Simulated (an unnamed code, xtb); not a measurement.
One start, two levels: C2H12Si3 (intended: SMILES C[SiH2]C([SiH3])[SiH3]), all coordinates scaled by 1.40.

```xyz
17

C      1.1827     1.7982    -2.7884
Si    -0.5367     1.5210    -0.8380
C     -0.4341    -0.9099     0.1291
Si    -2.3526    -1.2288     1.8766
Si     1.8737    -1.3210     1.2922
H      0.9108     0.7212    -3.8738
H      1.0302     3.2122    -3.4119
H      2.6258     1.6307    -2.2411
H     -2.4274     1.8745    -1.5715
H     -0.1232     2.8827     0.6497
H     -0.6198    -1.9321    -1.0250
H     -4.1713    -0.9221     0.9624
H     -2.2834    -3.1434     2.6300
H     -2.1205     0.1222     3.4131
H      1.9013    -3.2101     2.1096
H      3.3878    -1.1685    -0.0934
H      2.1568     0.0733     2.7804
```
Charge 0, spin multiplicity 1.

With GFN2-xTB as run in xtb the first stationary point (minimum) lies 521.2 kcal/mol below the start; the intended bonds are there; point group C1.

Task: What does PBE0/def2-TZVP, restricted as run in the unnamed code give from the same start?

Result: The same connectivity: the first stationary point (minimum) lies 598.9 kcal/mol below the start; the intended bonds are there; point group C1.
Bond lengths (Å): C1–Si2 1.870, C1–H6 1.093, C1–H7 1.093, C1–H8 1.092, Si2–C3 1.880, Si2–H9 1.492, Si2–H10 1.491, C3–Si4 1.874, C3–Si5 1.873, C3–H11 1.098, Si4–H12 1.487, Si4–H13 1.490, Si4–H14 1.488, Si5–H15 1.488 (the first ones only); angles (°): Si2–C1–H6 110.9, Si2–C1–H7 110.5, Si2–C1–H8 111.1, H6–C1–H7 107.9, H6–C1–H8 108.2, H7–C1–H8 108.1, C1–Si2–C3 112.0, C1–Si2–H9 109.5, C1–Si2–H10 110.2, C3–Si2–H9 109.6, C3–Si2–H10 108.2, H9–Si2–H10 107.3, Si2–C3–Si4 110.8, Si2–C3–Si5 111.7 (the first ones only). PBE0: Another start of this set ends 1.91 kcal/mol lower at this level (C[SiH2][Si@H](C)[SiH3]; C1). Bonds are judged by distance (1.2 times the sum of covalent radii, 1.32 for bridging hydrogen, 1.5 where pieces are held stiffly; atoms across a flat four-ring of two O, N, S or halogen bridges, and doubly bridged s-block atoms, are not joined).
